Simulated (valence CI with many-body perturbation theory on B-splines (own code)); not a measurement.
## Energy levels of Th³⁹⁺

Calculated by configuration interaction combined with many-body perturbation theory (CI+MBPT): five valence electrons over a frozen Dirac-Fock core [Kr] 4d10, radial functions for each j: 7 s, 7 p, 7 d, 7 f, 4 g, 2 h, with the one-electron correlation potential Σ1, the two-electron term Σ2, the three-electron term Σ3, Breit, model QED; selected CI, second order for the rest, scaled by the run's own slope (own B-spline code, finite nucleus).

The last digits are not significant, and no measured levels were compared; by estimate large intervals hold to a few tenths of a per cent, small ones and those within an open d or f shell to about a per cent. Among the levels kept, up to 950 cm⁻¹ of a level comes from second order outside the variational space, and about a tenth of that is noise between levels of different J, which matters for small intervals. Only levels of the ground parity were solved; by the run's estimate the other parity begins above the list, which can be wrong where configurations are misplaced.

Levels 91 to 135 of 194, with energies above the lowest level, (4f5/2^5) J=5/2. "Leading %" is the weight of the configuration and term that name the level; weights of strongly mixed levels are sums over their largest components and can fall short. In the jj column 3d3/2^4 stands for four electrons in 3d with j = 3/2. Lifetimes count E1, E2, E3, M1 and M2 decay at the calculated energies, and are blank where another channel may lead or the interval is too uncertain; long ones can be off by a factor of two.

```
No.  Configuration  Term     J  E (cm⁻¹)  Leading %      g  Lifetime              Leading jj
 91            4f5   4H°  11/2    345630         31  1.065            4f5/2^3 4f7/2^2 (59 %)
 92            4f5   2F°   7/2    346280         44  1.120   57.0 μs  4f5/2^2 4f7/2^3 (84 %)
 93            4f5   4H°   9/2    348060         42  1.064   98.9 μs  4f5/2^3 4f7/2^2 (71 %)
 94            4f5   4I°  13/2    348360         28  1.061   65.3 μs  4f5/2^2 4f7/2^3 (72 %)
 95            4f5   4F°   5/2    354910         28  1.039   41.7 μs  4f5/2^2 4f7/2^3 (56 %)
 96            4f5   2H°  11/2    355680         43  1.049            4f5/2^2 4f7/2^3 (75 %)
 97            4f5   2L°  17/2    357560         92  1.050    101 μs  4f5/2^2 4f7/2^3 (87 %)
 98            4f5   4D°   1/2    357710         62  0.698   83.6 μs  4f5/2^3 4f7/2^2 (52 %)
 99            4f5   4D°   5/2    360740         26  1.050   46.2 μs  4f5/2^2 4f7/2^3 (55 %)
100            4f5   4I°   9/2    362420         34  0.973   26.1 μs  4f5/2^2 4f7/2^3 (52 %)
101            4f5   2I°  13/2    364660         46  1.076   66.3 μs  4f5/2^2 4f7/2^3 (66 %)
102            4f5   2F°   7/2    364830         27  1.141   66.1 μs  4f5/2^3 4f7/2^2 (60 %)
103            4f5   4I°  15/2    365850         24  1.098   24.9 μs    4f5/2 4f7/2^4 (50 %)
104            4f5   4F°   3/2    365990         24  1.072   54.9 μs  4f5/2^2 4f7/2^3 (58 %)
105            4f5   2I°  11/2    367680         42  1.047            4f5/2^2 4f7/2^3 (70 %)
106            4f5   2F°   5/2    370710         29  1.134   56.2 μs  4f5/2^2 4f7/2^3 (68 %)
107            4f5   2H°   9/2    373110         40  0.993   44.3 μs  4f5/2^2 4f7/2^3 (80 %)
108            4f5   2K°  13/2    376260         32  1.041   17.5 μs    4f5/2 4f7/2^4 (61 %)
109            4f5   2G°   7/2    379020         22  1.092   54.0 μs  4f5/2^2 4f7/2^3 (51 %)
110            4f5   4G°   7/2    381520         28  1.095   34.0 μs  4f5/2^2 4f7/2^3 (75 %)
111            4f5   2H°   9/2    381910         34  1.040   73.9 μs  4f5/2^3 4f7/2^2 (56 %)
112            4f5   2I°  11/2    384500         31  1.043            4f5/2^2 4f7/2^3 (59 %)
113            4f5   2K°  15/2    384590         60  1.058   36.9 μs  4f5/2^2 4f7/2^3 (64 %)
114            4f5   2P°   1/2    386520         39  1.106   30.6 μs  4f5/2^2 4f7/2^3 (57 %)
115            4f5   2M°  17/2    387720         39  1.042   46.1 μs  4f5/2^2 4f7/2^3 (51 %)
116            4f5   4H°  13/2    390670         29  1.074            4f5/2^2 4f7/2^3 (70 %)
117            4f5   2D°   3/2    393930         40  0.975    105 μs  4f5/2^2 4f7/2^3 (64 %)
118            4f5   2F°   7/2    396450         42  1.097   39.5 μs  4f5/2^2 4f7/2^3 (58 %)
119            4f5   2G°   9/2    397210         26  1.079   27.6 μs    4f5/2 4f7/2^4 (42 %)
120            4f5   4K°  17/2    401270         51  1.088   36.5 μs    4f5/2 4f7/2^4 (60 %)
121            4f5   4G°   7/2    401490         27  0.977   15.5 μs    4f5/2 4f7/2^4 (80 %)
122            4f5   4F°   5/2    402570         25  1.154   26.6 μs    4f5/2 4f7/2^4 (48 %)
123            4f5   2K°  13/2    405200         41  1.032            4f5/2^2 4f7/2^3 (77 %)
124            4f5   2M°  19/2    406060         51  1.064   35.3 μs    4f5/2 4f7/2^4 (87 %)
125            4f5   4G°   9/2    407220         33  1.091            4f5/2^2 4f7/2^3 (68 %)
126            4f5   2M°  19/2    408740         97  1.049   93.0 μs  4f5/2^2 4f7/2^3 (87 %)
127            4f5   2N°  21/2    409100         54  1.040   31.4 μs    4f5/2 4f7/2^4 (95 %)
128            4f5   2P°   1/2    410470         51  0.686              4f5/2 4f7/2^4 (46 %)
129            4f5   2H°  11/2    410550         38  1.102            4f5/2^2 4f7/2^3 (51 %)
130            4f5   2K°  15/2    412550         72  1.075   71.5 μs  4f5/2^2 4f7/2^3 (73 %)
131            4f5   2F°   5/2    414130         33  1.093   20.0 μs    4f5/2 4f7/2^4 (46 %)
132            4f5   4F°   3/2    415810         45  0.863   25.6 μs  4f5/2^2 4f7/2^3 (90 %)
133            4f5   2H°  11/2    416530         37  1.047            4f5/2^2 4f7/2^3 (69 %)
134            4f5   4F°   9/2    417980         40  1.121            4f5/2^2 4f7/2^3 (71 %)
135            4f5   2F°   5/2    420250         41  0.987   61.3 μs  4f5/2^2 4f7/2^3 (51 %)
```

Where two levels of one J and parity lie close, their mixing, g and order are uncertain.

Time and hardware: the run behind this needed 5.1 min of wall time on one thread of Intel Xeon at 2.3 GHz. The host was shared, so the time is rough.
